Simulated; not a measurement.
Q: Coulomb parameter of the 4d shell of the silver ion Ag2+ in the model configuration [Kr] 4d7.5 5s1.5, as a second difference U = [E(n + 0.5) + E(n - 0.5) - 2 E(n)] / (0.5)^2 with all orbitals relaxed. "Bare": the charge of the atom changes with n. "Screened": the 5s shell takes up the change at fixed total charge, which measures U(4d,4d) + U(5s,5s) - 2 U(4d,5s). Calculated with a radial shooting solver on a logarithmic mesh with Libxc functionals: scalar-relativistic Kohn-Sham, PBE, spin-unpolarised, spherical densities, point nucleus. Estimate both.

A: U(bare) = 14.718 eV, U(screened by 5s) = 2.509 eV, against the Slater integral F0(4d,4d) = 19.739 eV with frozen orbitals.

Run times: 5 timed runs behind this took 0.08 to 0.09 s of wall time each (median 0.09 s), on one thread (processor not recorded).
